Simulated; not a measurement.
One group Y is varied and pulled off as a radical: football cage [(HSn)11(YSn)O14(OH)6]2+, five-coordinate site. All species are isolated molecules in the gas phase. Each species was relaxed from one start; no search for lower structures was made at this level. In the def2 sets, heavy atoms carry core potentials. Strings in code marks are SMILES.

The HOMO from two functionals at the same geometries (PBE-D3(BJ)/def2-SVP), both: PBE-D3(BJ)/def2-SVP and CAM-B3LYP-D3(BJ)/def2-SVP.

| species | CAM-B3LYP-D3(BJ)/def2-SVP (eV) |
|---|---|
| Y = methyl (football cage [(HSn)11(methylSn)O14(OH)6]2+, five-coordinate site) | -14.69 |
| Y = isopropyl (football cage [(HSn)11(isopropylSn)O14(OH)6]2+, five-coordinate site) | -13.99 |
| Y = n-butyl (football cage [(HSn)11(n-butylSn)O14(OH)6]2+, five-coordinate site) | -14.11 |
| Y = allyl | -12.99 |

Task: What does PBE-D3(BJ)/def2-SVP give for each?

Result: 
- Y = methyl (football cage [(HSn)11(methylSn)O14(OH)6]2+, five-coordinate site): -12.04
- Y = isopropyl (football cage [(HSn)11(isopropylSn)O14(OH)6]2+, five-coordinate site): -11.59
- Y = n-butyl (football cage [(HSn)11(n-butylSn)O14(OH)6]2+, five-coordinate site): -11.59
- Y = allyl: -10.82
Over these rows, drawn at random from the members with no instability flagged (it was tested for open shells, ions and some series alone), PBE minus CAM-B3LYP-D3(BJ): mean +2.43 eV, from +2.17 eV to +2.65 eV.
